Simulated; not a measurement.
The nitrogen ion N+, configuration [He] 2s2 2p1.75 3p0.25 (fractional occupations, a model configuration). All-electron calculation, non-relativistic Kohn-Sham, PBEsol, spin-polarised, spherical densities, point nucleus; open shells are filled with parallel spins first. Program: a radial shooting solver on a logarithmic mesh with Libxc functionals.

Radial electron density D(r) = 4 pi r^2 rho(r):

r (bohr)  D(r) (e/bohr)  spin D(r)
0.01923          0.7361  -0.000183
0.02445           1.106  -0.000244
0.03133           1.650  -0.000281
0.04015           2.395  -0.000194
0.05145           3.361   0.000273
0.06541           4.476    0.00167
0.08382           5.700    0.00542
0.1074            6.768     0.0144
0.1365            7.350     0.0334
0.175             7.183     0.0735
0.2242            6.133      0.150
0.285             4.555      0.279
0.3653            2.992      0.485
0.4681            2.169      0.767
0.5998            2.277       1.08
0.7625            2.814       1.32
0.9771            3.065       1.34
1.252             2.584       1.10
1.592             1.638      0.704
2.04             0.7301      0.334
2.614            0.2379      0.130
3.323           0.08794     0.0696
4.258           0.06319     0.0617
5.457           0.04874     0.0487
6.993           0.02373     0.0237
8.89           0.006855    0.00685
11.39         0.0009093   0.000909

D(r) has 2 maxima, at r = 0.148, 0.946 bohr, and minima at 0.511 bohr, inside which lie 2.16 electrons.

Cost: the calculation behind this took 0.11 s of wall time on one thread (processor not recorded).
